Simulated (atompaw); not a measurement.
**Building the PAW (atompaw) potential for Se (Z = 34) (LDA (PW92), scalar-relativistic).**

Se (Z = 34), PAW, made with atompaw 4.2.0.5 (LDA (PW92), scalar-relativistic). Core [Ne] 3s2, reference 3p6 3d10 4s2 4p3 (charge +1). Waves: 4s (bound); 4s channel at -1.4 Ry; 3p (bound); 4p (bound); 3d (bound); 3d channel at -4.2 Ry. Local part: bessel scheme, radius 1.25 bohr. Core correction: smooth core density matched at 1.35 bohr. Augmentation charge: gaussian compensation charge, radius 1.20 bohr; PAW radius 1.40 bohr; waves and projectors: bloechl.

All-electron outer shells of the reference configuration (LDA (PW92), scalar-relativistic, ld1.x):

```json
{"shell": "3s", "level (eV)": "-223.19", "outermost node (bohr)": "0.24", "outermost maximum (bohr)": "0.50"}
{"shell": "3p", "level (eV)": "-163.22", "outermost node (bohr)": "0.21", "outermost maximum (bohr)": "0.50"}
{"shell": "3d", "level (eV)": "-63.89", "outermost node (bohr)": "–", "outermost maximum (bohr)": "0.45"}
{"shell": "4s", "level (eV)": "-27.08", "outermost node (bohr)": "0.70", "outermost maximum (bohr)": "1.49"}
{"shell": "4p", "level (eV)": "-15.58", "outermost node (bohr)": "0.74", "outermost maximum (bohr)": "1.75"}
```

**Question.** Is a potential produced?

**Answer.** No. atompaw 4.2.0.5 stopped with "atompaw: terminating projector 1000": the iteration for the Blöchl projector did not settle.

The atompaw run behind this lasted 3.4 s of wall time on one thread (processor not recorded).
